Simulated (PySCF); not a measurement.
**Vertical excitation energies**

Compound: C6H9NO.
Numbering: `[CH3:1][CH:2]([CH3:3])[C:4](=[O:5])[CH2:6][C:7]#[N:8]` (hydrogens: H9, H10, H11 on C1; H12 on C2; H13, H14, H15 on C3; H16, H17 on C6)

Computed, not measured: TDDFT PBE0/def2-SVPD, vertical, gas phase, core orbitals frozen in the response (PySCF 2.14.0, density-fitted response routines). One conformer (not necessarily the lowest) at the GFN2-xTB geometry, without solvent, vibrations or thermal averaging. Torsions of this conformer, `[CH3:1][CH:2]([CH3:3])[C:4](=[O:5])[CH2:6][C:7]#[N:8]`: C1–C2–C4–O5 -89°, C2–C4–C6–C7 64°.

```
state  E (eV)  E (kJ/mol)  λ (nm)       f  main configurations (H = HOMO, L = LUMO)
   S1    4.41         425   281.3  0.0010                                 H→L (97%)
   S2    6.93         669   178.9  0.0039                               H→L+1 (95%)
   S3    7.09         684   174.9  0.0015                  H-1→L (78%), H→L+2 (13%)
   S4    7.22         697   171.7   0.017                  H→L+2 (77%), H-1→L (16%)
   S5    7.42         716   167.1   0.011                  H-3→L (70%), H-2→L (22%)
   S6    7.51         725   165.0   0.036                  H-2→L (59%), H-3→L (26%)
```

Triplets, Tamm–Dancoff:

| state | E (eV) | λ (nm) | main configurations (H = HOMO, L = LUMO) |
| --- | --- | --- | --- |
| T1 | 3.81 | 325.4 | H→L (96%) |
| T2 | 6.00 | 206.5 | H-7→L (39%), H-2→L (18%), H-4→L (12%) |

The lowest singlet comes at 281 nm (425 kJ/mol) in the ultraviolet; it is very weak; its leading configuration is HOMO→LUMO (97%). The most intense listed level is S6 at 7.51 eV (165 nm, f = 0.036), 3.11 eV above S1. It is the last of those listed, so stronger ones may follow. S1 has the pattern of n→π* at C=O. The oscillator strengths of these states sum to 0.071; summed over the whole spectrum of an exact calculation they would give the number of electrons, 60 (Thomas–Reiche–Kuhn). The listed states span 3.11 eV, and the widest gap between neighbours is 2.52 eV (S1 to S2). Weighted by f, the mean energy of these states is 7.34 eV. Only the lowest 6 singlets were computed, as vertical energies without vibronic structure.

On Arm Neoverse V2, one thread, no GPU (shared host), this took 33 s of wall time and 0.97 GiB of memory at its peak.
